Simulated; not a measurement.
All-electron atom: the neodymium ion Nd+ in [Xe] 4f4 6s0.75 6p0.25 (fractional occupations, a model configuration).

Method: scalar-relativistic Kohn-Sham, LDA (Slater exchange, VWN5 correlation), spin-polarised, spherical densities, point nucleus; open shells are filled with parallel spins first (spin-orbit coupling, left out, can overturn this in heavy ions); computed with a radial shooting solver on a logarithmic mesh with Libxc functionals.

Energy parts (eV):
total: -261691.15
kinetic: 278468.63
electron-nucleus: -635434.59
Hartree: 101131.08
exchange-correlation: -5856.27

Orbitals (lengths in bohr, moments of r in powers of bohr; r(90%) holds 90 % of the orbital's charge):
| orbital | occ. | eigenvalue (eV) | <r^2> | <r^4> | r(90%) |
|---|---|---|---|---|---|
| 1s up | 1 | -43366.22 | 0.0007609 | 1.530e-06 | 0.0427 |
| 1s down | 1 | -43366.21 | 0.0007609 | 1.530e-06 | 0.0427 |
| 2s up | 1 | -7020.048 | 0.01205 | 0.0002493 | 0.156 |
| 2s down | 1 | -7020.011 | 0.01205 | 0.0002493 | 0.156 |
| 2p up | 3 | -6279.053 | 0.009630 | 0.0001834 | 0.145 |
| 2p down | 3 | -6279.026 | 0.009630 | 0.0001834 | 0.145 |
| 3s up | 1 | -1527.429 | 0.08127 | 0.009981 | 0.391 |
| 3s down | 1 | -1526.314 | 0.08120 | 0.009962 | 0.391 |
| 3p up | 3 | -1293.726 | 0.08126 | 0.01042 | 0.396 |
| 3p down | 3 | -1292.621 | 0.08118 | 0.01039 | 0.396 |
| 3d up | 5 | -968.6137 | 0.06892 | 0.008513 | 0.378 |
| 3d down | 5 | -967.7434 | 0.06881 | 0.008483 | 0.377 |
| 4s up | 1 | -309.1529 | 0.4170 | 0.2534 | 0.874 |
| 4s down | 1 | -306.3101 | 0.4168 | 0.2532 | 0.873 |
| 4p up | 3 | -232.5775 | 0.4715 | 0.3333 | 0.937 |
| 4p down | 3 | -229.7259 | 0.4713 | 0.3333 | 0.937 |
| 4d up | 5 | -123.7128 | 0.5816 | 0.5533 | 1.07 |
| 4d down | 5 | -120.8690 | 0.5823 | 0.5562 | 1.07 |
| 4f up | 4 | -9.0154 | 1.622 | 8.884 | 1.92 |
| 4f down | 0 | -6.5634 | 1.877 | 13.58 | 2.07 |
| 5s up | 1 | -47.5469 | 2.419 | 8.689 | 2.11 |
| 5s down | 1 | -45.7343 | 2.462 | 9.017 | 2.13 |
| 5p up | 3 | -28.9812 | 3.352 | 17.51 | 2.52 |
| 5p down | 3 | -27.5162 | 3.427 | 18.31 | 2.55 |
| 5d up | 0 | -8.0899 | 9.499 | 165.5 | 4.45 |
| 5d down | 0 | -7.1220 | 9.981 | 187.9 | 4.58 |
| 5f up | 0 | -1.3384 | 108.1 | 19830 | 14.8 |
| 5f down | 0 | -1.1890 | 141.7 | 33370 | 16.8 |
| 6s up | 0.75 | -8.9363 | 17.30 | 440.0 | 5.66 |
| 6s down | 0 | -8.0318 | 18.27 | 500.0 | 5.85 |
| 6p up | 0.25 | -5.7927 | 26.97 | 1071 | 7.08 |
| 6p down | 0 | -5.0751 | 30.09 | 1356 | 7.52 |
| 7s up | 0 | -2.8940 | 79.26 | 8895 | 11.9 |
| 7s down | 0 | -2.6860 | 87.14 | 10760 | 12.5 |
| 7p up | 0 | -1.9537 | 127.9 | 23360 | 15.2 |
| 7p down | 0 | -1.8130 | 143.0 | 29250 | 16.1 |

The highest occupied level is 6p up at -5.793 eV. The configuration is held as typed, so some empty levels lie below it. Summed over all electrons, <r^2> = 62.33 bohr^2, which gives a Langevin (diamagnetic) susceptibility term of -49.4 x 10^-6 cm^3/mol.

The run behind this needed 0.42 s on one thread (processor not recorded).
